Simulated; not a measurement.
Values are calculated unless marked as measured or tabulated.
All-electron atom: Ni5+ in [Ar] 3d4 4s1 (not the ground configuration).

Level of theory: non-relativistic Kohn-Sham, PBE, spin-polarised, spherical densities, point nucleus; open shells are filled with parallel spins first (a radial shooting solver on a logarithmic mesh with Libxc functionals).

Energy parts (eV):
| part | energy |
|---|---|
| total | -40803.807 |
| kinetic | 40778.655 |
| electron-nucleus | -95082.422 |
| Hartree | 15122.649 |
| exchange-correlation | -1622.689 |

Orbitals (lengths in bohr, moments of r in powers of bohr; r(90%) holds 90 % of the orbital's charge):
orbital  occ.  eigenvalue (eV)       <r^4>  r(90%)     <r^2>
1s up       1        -8225.636  0.00004142  0.0977  0.004031
1s down     1        -8225.524  0.00004142  0.0977  0.004031
2s up       1        -1071.030    0.009173   0.384   0.07275
2s down     1        -1067.636    0.009088   0.383   0.07244
2p up       3        -948.0909    0.006700   0.354   0.05765
2p down     3        -945.5525    0.006619   0.353   0.05733
3s up       1        -207.6963      0.5498    1.07    0.5929
3s down     1        -201.3744      0.5614    1.07    0.5985
3p up       3        -169.4728      0.6506    1.11    0.6275
3p down     3        -163.1799      0.6702    1.12    0.6358
3d up       4        -105.4528      0.9692    1.23    0.6985
3d down     0         -99.0056       1.044    1.25    0.7219
4s up       1         -65.4744       18.41    2.56     3.577
4s down     0         -61.7264       18.81    2.57     3.612

The highest occupied level is 4s up at -65.474 eV. The configuration is held as typed, so some empty levels lie below it. The electron density at the nucleus is 1.498e+04 e/bohr^3. Virial ratio -V/T = 2.00062. The density falls to 0.001 e/bohr^3 at r = 2.92 bohr. The spin density at the nucleus is 17.37 e/bohr^3 (1s 0.08, 2s -2.79, 3s 1.69, 4s 18.40), a Fermi contact field of 911 T.

Timing: the run behind this took 0.19 s (wall time) on one thread (processor not recorded).
